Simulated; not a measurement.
Ionisation of neutral francium, [Rn] 7s1, to [Rn] as the strength of local exchange is varied. Calculated with a radial shooting solver on a logarithmic mesh with Libxc functionals: scalar-relativistic Kohn-Sham, Slater X-alpha exchange (alpha = 2/3 is LDA exchange), no correlation, spin-unpolarised, spherical densities, finite nucleus; Fermi nuclear charge, rms radius 5.6951 fm.

alpha  E(Fr) (hartree)  exchange (hartree)  IE (eV)  -e of the level emptied (eV)  <r> of it (bohr)
0.568      -24166.3247           -345.1277    3.172                    1.389 (7s)             5.978
0.647      -24214.7101           -393.9214    3.429                    1.613 (7s)             5.748
0.667      -24226.9750           -406.3049    3.496                    1.673 (7s)             5.693
0.798      -24307.4648           -487.7221    3.948                    2.081 (7s)             5.366
0.893      -24366.0029           -547.0967    4.292                    2.401 (7s)             5.158
1.004      -24434.5785           -616.8241    4.712                    2.798 (7s)             4.940
x          -24195.7118           -374.7515    3.327                    1.524 (7s)             5.835

Which alpha was used in the last row?

Answer. alpha = 0.616. NIST Atomic Spectra Database: 4.073 eV (measured). The Delta-SCF value meets it near alpha = 0.83. Spin polarisation and multiplet splitting are left out, so open shells lie too high by an amount that depends on their filling.

Beside tabulated values, note that spin-unpolarised runs miss the spin-polarisation part of the exchange energy of open shells, and scalar-relativistic runs lack spin-orbit coupling.

Time and hardware: 14 timed runs behind this took 0.18 to 0.21 s of wall time each (median 0.2 s), on one thread (processor not recorded).
